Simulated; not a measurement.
`C[S][Ge][Cl]` + `C=NCO` → `C=NC(C)O` + `[SH][Ge][Cl]`  (formal exchange of groups at a C–S bond)

Computed with an electronic-structure code on PBE0-D4/def2-TZVP structures; ΔE is electronic, products minus reactants. CCSD(T)/CBS is the MP2 limit (def2-TZVPP, def2-QZVPP) plus CCSD(T) − MP2 in def2-TZVPP, frozen cores. Functionals use def2-TZVPP. For Ge outer-core shells are correlated without core-valence functions, which leaves a few kJ/mol of doubt a bond. Scalar relativity is left out up to krypton. One conformer a species, not always the lowest.

```json
{"level": "B2PLYP", "ΔE (kcal/mol)": "-6.4"}
{"level": "SCS-MP2/def2-TZVPP", "ΔE (kcal/mol)": "-7.1"}
{"level": "CCSD(T)/def2-TZVPP", "ΔE (kcal/mol)": "-7.4"}
{"level": "CCSD/CBS(def2)", "ΔE (kcal/mol)": "-7.3"}
```

**Question.** What does CCSD(T)/CBS give? (An estimate is asked.)

**Answer.** The calculation gave: -6.8 kcal/mol. The listed levels differ from it by 0.4, -0.3, -0.6, -0.5 kcal/mol.

Largest T1 diagnostic among the species: 0.014.

From PBE to PBE0 (25 % exact exchange), in def2-TZVPP and without D4, ΔE moves by −0.8 kcal/mol.

CCSD(T)/CBS has its own doubt, a few kJ/mol and more with outer-core shells, so smaller differences from it don't rank the levels.

Wall-clock times of runs on species here (4 to 12 atoms): PBE0-D4/def2-TZVPP single point (4 runs), 1.1 to 3.9 s each; PBE0-D4/def2-TZVP vibrational analysis (3 runs), 20 s to 2.2 min each. They ran on 2 to 4 threads of Arm Neoverse V1 or Arm Neoverse V2 (where recorded). Some hosts were shared with other jobs. The program was a development build.
